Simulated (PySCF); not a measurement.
diethyl ether (C$_{4}$H$_{10}$O), singlet, geometry from GFN2-xTB. Base run: PySCF with DF-BLYP/3-21G.

Here is a job for PySCF.
```python
from pyscf import gto, scf, dft

mol = gto.Mole()
mol.atom = '''
    C     2.310993    0.429477   -0.101282
    C     0.806769    0.652775   -0.113293
    O     0.180120   -0.517695    0.366001
    C    -1.200705   -0.396782    0.609424
    C    -2.054427   -0.300458   -0.654687
    H     2.645654    0.214595    0.909714
    H     2.560890   -0.417470   -0.733897
    H     2.822100    1.315147   -0.468628
    H     0.541827    1.506769    0.531197
    H     0.472670    0.881418   -1.136113
    H    -1.394038    0.475801    1.254009
    H    -1.463539   -1.303290    1.161448
    H    -3.105742   -0.361442   -0.387101
    H    -1.812346   -1.120138   -1.326558
    H    -1.884219    0.640103   -1.173059
'''
mol.basis = '3-21g'
mol.charge = 0
mol.spin = 0
mol.verbose = 4
mol.build()

mf = dft.RKS(mol)
mf.xc = 'blyp'
mf = mf.density_fit(auxbasis='def2-universal-jkfit')
mf.kernel()
mf.analyze()
```

The base run was repeated with changes; each row names its change, and settings that it needs were set with it.

```json
[
 {"change": "base", "basis functions": "65", "E (Eh)": "-232.25331", "HOMO (eV)": "-4.85", "HOMO-LUMO gap (eV)": "7.25", "dipole (D)": "1.11", "core-seconds (rough)": "7"},
 {"change": "basis = STO-3G", "basis functions": "35", "E (Eh)": "-230.56762", "HOMO (eV)": "-1.83", "HOMO-LUMO gap (eV)": "8.81", "dipole (D)": "0.93", "core-seconds (rough)": "4"},
 {"change": "basis = LANL2DZ", "basis functions": "65", "E (Eh)": "-233.49991", "HOMO (eV)": "-5.17", "HOMO-LUMO gap (eV)": "7.62", "dipole (D)": "1.55", "core-seconds (rough)": "8"},
 {"change": "basis = def2-SV(P)", "basis functions": "90", "E (Eh)": "-233.33365", "HOMO (eV)": "-5.39", "HOMO-LUMO gap (eV)": "6.45", "dipole (D)": "1.06", "core-seconds (rough)": "10"},
 {"change": "basis = 6-31G*", "basis functions": "90", "E (Eh)": "…", "HOMO (eV)": "…", "HOMO-LUMO gap (eV)": "…", "dipole (D)": "…", "core-seconds (rough)": "10"},
 {"change": "basis = 6-31+G*", "basis functions": "110", "E (Eh)": "-233.53855", "HOMO (eV)": "-5.59", "HOMO-LUMO gap (eV)": "5.55", "dipole (D)": "1.23", "core-seconds (rough)": "10"},
 {"change": "basis = def2-SVP", "basis functions": "120", "E (Eh)": "…", "HOMO (eV)": "…", "HOMO-LUMO gap (eV)": "…", "dipole (D)": "…", "core-seconds (rough)": "10"},
 {"change": "basis = cc-pVDZ", "basis functions": "120", "E (Eh)": "…", "HOMO (eV)": "…", "HOMO-LUMO gap (eV)": "6.45", "dipole (D)": "…", "core-seconds (rough)": "20"},
 {"change": "basis = 6-311++G**", "basis functions": "180", "E (Eh)": "-233.61038", "HOMO (eV)": "-5.66", "HOMO-LUMO gap (eV)": "5.18", "dipole (D)": "1.22", "core-seconds (rough)": "20"},
 {"change": "basis = def2-SVPD", "basis functions": "183", "E (Eh)": "-233.37975", "HOMO (eV)": "-5.69", "HOMO-LUMO gap (eV)": "5.81", "dipole (D)": "1.17", "core-seconds (rough)": "20"},
 {"change": "basis = 6-311+G(2d,p)", "basis functions": "195", "E (Eh)": "-233.61562", "HOMO (eV)": "-5.65", "HOMO-LUMO gap (eV)": "5.48", "dipole (D)": "1.16", "core-seconds (rough)": "20"},
 {"change": "basis = aug-cc-pVDZ", "basis functions": "205", "E (Eh)": "-233.55942", "HOMO (eV)": "-5.64", "HOMO-LUMO gap (eV)": "5.13", "dipole (D)": "1.11", "core-seconds (rough)": "20"},
 {"change": "basis = def2-TZVP", "basis functions": "…", "E (Eh)": "…", "HOMO (eV)": "…", "HOMO-LUMO gap (eV)": "…", "dipole (D)": "…", "core-seconds (rough)": "20"}
]
```

Task: What belongs in the gaps?

Result: 
- basis = 6-31G*, E (Eh): -233.52540
- basis = 6-31G*, HOMO (eV): -5.19
- basis = 6-31G*, HOMO-LUMO gap (eV): 7.13
- basis = 6-31G*, dipole (D): 1.02
- basis = def2-SVP, E (Eh): -233.35606
- basis = def2-SVP, HOMO (eV): -5.38
- basis = def2-SVP, HOMO-LUMO gap (eV): 6.44
- basis = def2-SVP, dipole (D): 1.05
- basis = cc-pVDZ, E (Eh): -233.53284
- basis = cc-pVDZ, HOMO (eV): -5.31
- basis = cc-pVDZ, dipole (D): 0.95
- basis = def2-TZVP, basis functions: 215
- basis = def2-TZVP, E (Eh): -233.63400
- basis = def2-TZVP, HOMO (eV): -5.63
- basis = def2-TZVP, HOMO-LUMO gap (eV): 6.15
- basis = def2-TZVP, dipole (D): 1.08

Totals compare only among sets that treat the same electrons; sets with core potentials leave the core out.
